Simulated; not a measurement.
Mulliken charges of `[AlH2][CH]1O[SiH2]1` from PBE/def2-TZVPP (PBE0-D4/def2-TZVP geometry).

```
atom   x (Å)   y (Å)   z (Å)  charge (e)
 Al1  -1.100   1.347   0.191       0.336
  C2   0.581   0.389   0.247      -0.115
  O3   1.213  -0.044  -1.041      -0.327
 Si4   0.609  -1.367  -0.255       0.355
  H5  -1.956   1.331  -1.142      -0.115
  H6  -1.623   2.021   1.530      -0.117
  H7   1.340   0.622   0.998       0.090
  H8  -0.562  -2.031  -0.866      -0.052
  H9   1.586  -2.315   0.320      -0.054
```

Task: By hand: the dipole of these point charges (1 e Å = 4.8032 D).

Result: Σ q r = (-0.138, -0.166, 0.356) e Å, of length 0.416 e Å = 2.00 D.

Task: How does the dipole of the full density compare? (Best estimate.)

Result: the program gave: (-0.004, -0.243, 0.218) e Å, 1.57 D; the point charges give 1.27 times that, at 29° from its direction.

Point charges leave out the atoms' own dipoles, such as those of lone pairs, and Mulliken's split depends on the basis, so the two needn't agree.

Wall-clock times of runs on this molecule (9 atoms): PBE0-D4/def2-TZVPP single point, 3.8 s; PBE0-D4/def2-TZVP relaxation, 43 s; PBE0-D4/def2-TZVP vibrational analysis, 2.5 min. They ran on 2 threads of Arm Neoverse V1. The hosts were shared, so the times are rough. The program was a development build.
